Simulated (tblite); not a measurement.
Method: GFN2-xTB as coded in tblite; computed harmonic values from a numerical Hessian at the method's own geometry, unscaled. The method is semi-empirical: single wavenumbers can be off by several per cent or more. Modes of hydrogen on silicon can be 10 to 20 % off. One conformer each. Thermal functions are those of the rigid rotor and harmonic oscillator, without mixing of conformers.

Question: Order these by their zero-point energy, highest first (kcal/mol).
A. `C[C@@]([SiH3])(Cl)CC(Cl)Cl`
B. `F[C@@H](C[SiH3])[C@@H]1O[C@@H]1F`
C. `FCO[C@@H]1[SiH2]C[C@H]1F`
D. `C#C[Si@H]1[C@H](C#N)[C@@H]1F`
E. `CC(C)(C)[SiH2]O`
F. `C[C@@H](F)[Si@@H](C=O)CF`

Answer: E (94.3), A (73.1), C (70.9), F (70.0), B (69.1), D (44.1).

```csv
SMILES,atoms,mass (u),symmetry number,modes under 300 cm⁻¹,ZPE (kcal/mol),S translation (cal/(mol K)),S rotation,S vibration,S,Cp
CC(C)(C)[SiH2]O,18,104.07,1,8,94.3,37.9,26.4,15.0,79.2,27.5
C[C@@]([SiH3])(Cl)CC(Cl)Cl,17,189.95,1,9,73.1,39.7,29.6,21.3,90.6,31.9
FCO[C@@H]1[SiH2]C[C@H]1F,16,138.03,1,5,70.9,38.7,27.9,16.2,82.8,25.7
C[C@@H](F)[Si@@H](C=O)CF,16,138.03,1,8,70.0,38.7,28.3,27.4,94.4,30.7
F[C@@H](C[SiH3])[C@@H]1O[C@@H]1F,16,138.03,1,6,69.1,38.7,28.2,19.1,86.0,26.7
C#C[Si@H]1[C@H](C#N)[C@@H]1F,12,125.01,1,7,44.1,38.4,27.9,16.0,82.3,26.4
```

Entropies and Cp are for 200 K and 1 bar.

Run times: 6 timed runs behind this (GFN2-xTB harmonic vibrations; inputs of 12 to 18 atoms) needed 0.33 to 1.6 s of wall time each (median 0.65 s), on one thread of various AMD EPYC and Arm Neoverse processors. The hosts were shared with other jobs, which can slow a run.
